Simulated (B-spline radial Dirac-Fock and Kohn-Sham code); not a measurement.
**Binding energies of Am⁶⁴⁺ at several levels of theory**

System: the Am⁶⁴⁺ ion, [Ar] 3d10 4s2 4p1.

The density-functional columns are spherical, spin-unpolarised Dirac-Kohn-Sham results without Breit or QED terms: −ε is minus the orbital energy of the initial state and ΔSCF the difference of two total energies. The reference in the last column comes from ΔSCF Dirac-Fock with Breit, self-energy and vacuum polarisation, finite nucleus, configuration average. All numbers are from a B-spline atomic structure program, in eV; a selection of levels is shown. The Kohn-Sham columns are given as differences from the reference. For the 1s level of heavy atoms much of the gap between ΔSCF and the reference is the Breit and QED part, -823.8 eV here; for other levels the error of the functional can be larger.

```tsv
level	LDA −ε − DF	LDA ΔSCF − DF	Dirac-Fock
1s	-33.9	+824.6	129102.3
2s	-220.3	-20.2	27860.4
2p1/2	-137.0	+114.3	27015.2
2p3/2	-185.5	+14.9	22552.7
3s	-139.4	-56.8	9961.8
3p1/2	-107.4	-19.2	9588.6
3p3/2	-108.2	-30.1	8495.0
3d3/2	-80.9	+9.6	7942.1
3d5/2	-84.9	+2.4	7723.6
4s	-21.5	+20.5	4880.8
4p	-30.1	+10.3	4480.5
```

Values without a named source are computed, but for edge energies of neutral atoms, which are taken from tables.
